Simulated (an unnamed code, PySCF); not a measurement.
H6AlNO2Si, singlet, at a GFN2-xTB geometry (such geometries of metal compounds can be far from the true shape), with bond 10-4 at 1.4 times its length. Base run: CASSCF(4,4)/STO-3G (PySCF).

Here is a job for PySCF.
```python
from pyscf import gto, scf, mcscf
import numpy

mol = gto.Mole()
mol.atom = '''
    Si   -1.17565347   -0.68855379    0.55945541
    N    -2.52475509    0.33592329    0.16271724
    Al    0.96914767    0.12321716   -0.20549414
    O     2.25854354   -0.86494467    0.11050437
    O     0.96076668    1.58983689   -0.97929405
    H    -1.31289711   -0.81453198    2.02432000
    H    -1.59722231   -1.98015576   -0.01877435
    H    -2.75316923    0.43748476   -0.81347275
    H    -2.55275236    1.24588428    0.59468594
    H     3.29616940   -1.65176078    0.35910264
    H     0.99536890    2.42560421   -1.42448855
'''
mol.basis = 'sto-3g'
mol.verbose = 4
mol.build()

mf = scf.RHF(mol)
mf.kernel()
mc = mcscf.CASSCF(mf, 4, 4)
mc.fix_spin_(ss=0.0)
mc.kernel()
occ = numpy.linalg.eigvalsh(mc.fcisolver.make_rdm1(mc.ci, mc.ncas, mc.nelecas))[::-1]
ss = mc.fcisolver.spin_square(mc.ci, mc.ncas, mc.nelecas)[0]
print('natural occupations', occ.round(4), ' <S^2>', round(ss, 4))
```

Programs used: unnamed code, PySCF; a row that names a program was run with it.

The base run was repeated with changes; each row names its change, and settings that it needs were set with it.

| change | ΔE vs base (mEh) | natural occupations | <S^2> of the state |
|---|---|---|---|
| base | 0.000 | 1.99 1.92 0.08 0.01 | 0.00 |
| orbitals = fixed (CASCI); correction = SC-NEVPT2 | -141.1 | 2.00 2.00 0.00 0.00 | 0.00 |
| code = unnamed | -1.965 | - | - |
| active space = 4 electrons, 6 orbitals | -4.593 | 1.97 1.91 0.09 0.02 0.00 0.00 | 0.00 |
| conv_tol = 1e-5 | 0.000 | 1.99 1.92 0.08 0.01 | 0.00 |
| solver = newton | -1.977 | 1.98 1.91 0.09 0.02 | 0.00 |
| active space = 8 electrons, 9 orbitals | (withheld) | (withheld) | 0.00 |
| start = MP2 natural orbitals | -1.977 | 1.98 1.91 0.09 0.02 | 0.00 |
| correction = SC-NEVPT2 | (withheld) | 1.99 1.92 0.08 0.01 | 0.00 |
| state_average = 2 states | (withheld) | - | - |
| fix_spin_ = off | 0.000 | 1.99 1.92 0.08 0.01 | 0.00 |

Question: Complete the blanks.

Answer: 
- active space = 8 electrons, 9 orbitals, ΔE vs base (mEh): -29.226
- active space = 8 electrons, 9 orbitals, natural occupations: 1.99 1.98 1.97 1.91 0.09 0.03 0.02 0.01 0.00
- correction = SC-NEVPT2, ΔE vs base (mEh): -153.9
- state_average = 2 states, ΔE vs base (mEh): 9.801

Active orbitals are taken around the Fermi level unless the row says otherwise; CASSCF can end in different local minima, and two programs can end on different orbitals. State-averaged rows give the lowest state.
